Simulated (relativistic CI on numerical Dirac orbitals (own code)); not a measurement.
Radial Dirac CI calculation of Lv LXXXII.

Command:

```sh
python run_levels.py task.json out
```

Input:

```
atom Lv  Z=116  charge=81  electrons=35
nucleus A=293  rms_radius_fm=6.7348
hamiltonian dirac-coulomb  breit=on  qed=on  c_scale=1
orbitals kli  potential=per-configuration
slater_scale 0.6
correlation none
mixing on
grid step=0.0125 r_max=2
scf mixing=0.4 start=green max_iterations=150 tolerance=1e-06 node_fill=0.05
configurations
  [Ar] 3d10 4s2 4p5
  [Ar] 3d10 4s2 4p4 4d
  [Ar] 3d10 4s 4p6
  [Ar] 3d10 4s2 4p3 4d2
  [Ar] 3d10 4s2 4p4 4f
end
```

Output:

```
SCF 1: [Ar] 3d10 4s2 4p5
 iter      energy (Ha)   residual   last orbital (Ha)
    1    -45240.648798   9.77e+00   -353.33064
    2    -45468.894092   5.65e+00   -310.93274
    3    -45580.240804   2.21e-01   -259.59852
    4    -45580.472822   1.07e-01   -259.70787
    5    -45580.528243   1.26e-03   -258.93828
    6    -45580.528055   2.80e-05   -258.94646
    7    -45580.528052   7.15e-06   -258.94598
    8    -45580.528052   1.71e-07   -258.94603
SCF 2: [Ar] 3d10 4s2 4p4 4d
 iter      energy (Ha)   residual   last orbital (Ha)
    1    -45208.472860   9.76e+00   -337.06231
    2    -45437.658015   5.64e+00   -292.95349
    3    -45549.371225   2.23e-01   -240.22142
    4    -45549.613011   1.07e-01   -240.38746
    5    -45549.667605   1.26e-03   -239.59081
    6    -45549.667433   6.25e-05   -239.59887
    7    -45549.667424   6.00e-06   -239.59871
    8    -45549.667423   1.46e-07   -239.59876
SCF 3: [Ar] 3d10 4s 4p6
 iter      energy (Ha)   residual   last orbital (Ha)
    1    -45201.982167   9.77e+00   -353.33064
    2    -45430.851849   5.65e+00   -310.84544
    3    -45542.453318   2.20e-01   -259.44938
    4    -45542.678111   1.06e-01   -259.56912
    5    -45542.733751   1.32e-03   -258.79301
    6    -45542.733540   2.89e-05   -258.80222
    7    -45542.733537   6.39e-06   -258.80173
    8    -45542.733537   1.60e-07   -258.80178
SCF 4: [Ar] 3d10 4s2 4p3 4d2
 iter      energy (Ha)   residual   last orbital (Ha)
    1    -45176.033439   9.76e+00   -337.06231
    2    -45406.182875   5.64e+00   -292.87939
    3    -45518.288422   2.21e-01   -240.10947
    4    -45518.529787   1.06e-01   -240.28924
      ... 4 steps not shown
SCF 5: [Ar] 3d10 4s2 4p4 4f
 iter      energy (Ha)   residual   last orbital (Ha)
    1    -45188.421382   9.76e+00   -326.82454
    2    -45419.361636   5.64e+00   -280.00083
    3    -45531.765590   2.28e-01   -224.97890
    4    -45532.038910   1.06e-01   -224.80233
    5    -45532.092106   1.59e-03   -223.95972
    6    -45532.091889   6.87e-05   -223.97776
    7    -45532.091895   4.00e-06   -223.97682
    8    -45532.091895   7.97e-08   -223.97684
orbital energies (Ha): 3s -640.5770  3p1/2 -624.1491  3p3/2 -500.9603  3d3/2 -474.6079  3d5/2 -454.1325  4s -309.9773  4p1/2 -302.2019  4p3/2 -258.9460
configuration averages (Ha): Dirac-Coulomb, Breit, QED
  4s2 4p5                     -45580.528052   86.294682   64.047120
  4s2 4p4 4d                  -45549.667423   86.029814   63.961921
  4s 4p6                      -45542.733537   86.288177   63.801062
  4s2 4p3 4d2                 -45518.583123   85.767226   63.876676
  4s2 4p4 4f                  -45532.091895   85.889656   63.950620
levels: no., configuration, term, J, E (cm-1), weight
   1 4s2 4p5                2P*  3/2              0.0  1.00
   2 4s2 4p4 4d             2D   3/2        2558980.5  0.33
   3 4s2 4p4 4d             4D   5/2        2595104.5  0.30
   4 4s2 4p4 4d             4P   1/2        2597942.5  0.54
   5 4s2 4p4 4d             2F   7/2        2599117.2  0.38
   6 4s2 4p4 4d             2D   3/2        2687513.4  0.67
   7 4s2 4p4 4d             2F   7/2        4154094.7  0.50
   8 4s2 4p4 4d             4F   9/2        4160512.5  0.67
   9 4s2 4p4 4d             2P   1/2        4214215.5  0.65
  10 4s2 4p4 4d             2D   5/2        4287589.0  0.57
  11 4s2 4p4 4d             2P   3/2        4345757.1  0.46
  12 4s2 4p4 4d             2D   5/2        4376395.0  0.65
  13 4s2 4p3 4d2            4F*  3/2        5182521.9  0.27
  14 4s2 4p3 4d2            2F*  5/2        5219860.6  0.25
lowest total energy -45444.477062 Ha
end: converged
```

Against the reference input this run has: Slater scale 0.6, nuclear radius 6.7348 fm, SCF tolerance 1e-06. The reference run ends at -45472.206293 Ha with Breit and QED terms. With a changed speed of light or nuclear radius the levels are not those of the real ion, and the QED model is not rescaled.
